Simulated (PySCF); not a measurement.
## SiGe3H9F

SiGe3H9F is a small molecule, neutral, singlet. The structure, one conformer, was relaxed in the gas phase by PBE0-D3(BJ)/def2-SVP. No frequency run checks that it is a minimum.

SMILES: F[Si]([GeH3])([GeH3])[GeH3]

```tsv
atom	x (Å)	y (Å)	z (Å)
Si1	-0.043	-0.038	-0.696
Ge2	-1.004	2.073	-0.135
Ge3	2.200	-0.187	0.104
Ge4	-1.377	-1.826	0.149
F5	-0.004	-0.162	-2.335
H6	-0.165	3.232	-0.704
H7	-2.440	2.179	-0.681
H8	-1.051	2.203	1.401
H9	2.836	-1.533	-0.286
H10	3.057	0.956	-0.470
H11	2.188	-0.072	1.641
H12	-0.777	-3.187	-0.247
H13	-1.418	-1.732	1.687
H14	-2.817	-1.739	-0.389
```

Shieldings: GIAO PBE0/pcSseg-1. Shifts are against computed references at the same level: H TMS (σ 31.27 ppm), Si TMS (σ 352.0 ppm). Core levels by delta-SCF with SCAN, pcX-2 on the ionised atom and pcseg-1 elsewhere, spin-free X2C (2p3/2 is the spin-free 2p value less a third of a first-order spin-orbit splitting); from the vacuum level, for chosen atoms.

(1) Give the NMR and core-level values of the distinct atoms.

(2) By CAM-B3LYP/def2-SVPD (TDDFT singlets, Tamm-Dancoff triplets, ionisation by delta-SCF), where does absorption start, and what does vertical ionisation take?

## Answers

(1) 
```json
{"atoms": "Si1", "bonded to": "1 F + 3 Ge", "σ (ppm)": "288.3", "δ (ppm)": "63.7", "core level (eV)": "2p3/2 107.22"}
{"atoms": "Ge2 Ge3 Ge4", "bonded to": "1 Si + 3 H", "σ (ppm)": "1660.5", "δ (ppm)": "-", "core level (eV)": "-"}
{"atoms": "F5", "bonded to": "1 Si", "σ (ppm)": "429.1", "δ (ppm)": "-", "core level (eV)": "1s 691.71"}
{"atoms": "H6 H7 H8", "bonded to": "1 Ge", "σ (ppm)": "27.50", "δ (ppm)": "3.76", "core level (eV)": "-"}
{"atoms": "H9 H10 H11", "bonded to": "1 Ge", "σ (ppm)": "27.50", "δ (ppm)": "3.77", "core level (eV)": "-"}
{"atoms": "H12 H13 H14", "bonded to": "1 Ge", "σ (ppm)": "27.50", "δ (ppm)": "3.77", "core level (eV)": "-"}
```

Values are those of this one static structure, with the three H of a rotating XH3 group averaged; atoms that internal rotation interchanges would show their mean in an NMR spectrum.

(2) The lowest singlet lies at 5.75 eV (f 0.020), the strongest of the first 6 at 6.95 eV (f 0.355), the lowest triplet at 5.18 eV; vertical ionisation takes 9.66 eV.

Shieldings and excitations lack spin-orbit coupling, which matters at and next to atoms heavier than Zn.

Timing: 3 timed runs behind this (inputs of 14 atoms) took 23 s to 1.9 min of wall time each, on one thread of AMD EPYC 7R43. For example: PBE0/pcSseg-1 NMR shielding, 66 s; TDDFT CAM-B3LYP/def2-SVPD, 1.9 min. This isn't a like-for-like benchmark. The hosts were shared with other jobs, which can slow a run.
